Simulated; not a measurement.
Computed with an electronic-structure code on PBE0-D4/def2-TZVP structures; ΔE is electronic, products minus reactants. CBS: MP2 limit from def2 TZ/QZ plus the TZ coupled-cluster correction, frozen cores. This one scheme is used for every species. Functionals use def2-TZVPP. B3LYP here is the variant with VWN-RPA as its local correlation; programs differ in this. Elements past krypton have def2 core potentials. For Zr outer-core shells are correlated without core-valence functions, which leaves a few kJ/mol of doubt a bond. Each species was taken in one conformer, which may not be the lowest.

`[F][Zr]([F])([F])[SH]` + tert-butylamine → `CC(C)(C)[NH][Zr]([F])([F])[F]` + H₂S  (ligand exchange at a Zr–S bond)

Is it downhill or uphill in electronic energy at CCSD(T)/CBS, and by how much? (Best estimate.)

The calculation gave: Uphill: ΔE = +2.1 kcal/mol.

What do these levels give: revPBE-D4, B3LYP-D4, LC-ωPBE, HF/def2-TZVPP, MP2/def2-TZVPP, HF/CBS(def2)? (Best estimate.)

The calculation gave: revPBE-D4 3.8, B3LYP-D4 2.6, LC-ωPBE 4.2, HF/def2-TZVPP 6.1, MP2/def2-TZVPP 1.2, HF/CBS(def2) 6.4 kcal/mol.

Largest T1 diagnostic among the species: 0.018.

In def2-TZVPP, CCSD(T) changes the Hartree–Fock value by −4.8 kcal/mol (the triples alone add −0.2 kcal/mol) and MP2 changes it by −4.9 kcal/mol. The D4 term adds −2.6 kcal/mol with B3LYP and −1.6 kcal/mol with PBE0; it sums over pairs of atoms, weighted by their polarisabilities, and B3LYP, whose exchange is more repulsive, gets the larger term.

Wall-clock times of runs on species here (3 to 19 atoms): revPBE-D4/def2-TZVPP single point (4 runs), 0.15 to 9 s each on 2 to 5 threads, plus one NVIDIA H100 GPU for one of the runs; PBE0-D4/def2-TZVP vibrational analysis (3 runs), 2.9 s to 5.1 min each on 2 to 4 threads. The processor was AMD EPYC 7R13 (where recorded). Some hosts and some GPUs were shared with other jobs. The program was a development build.
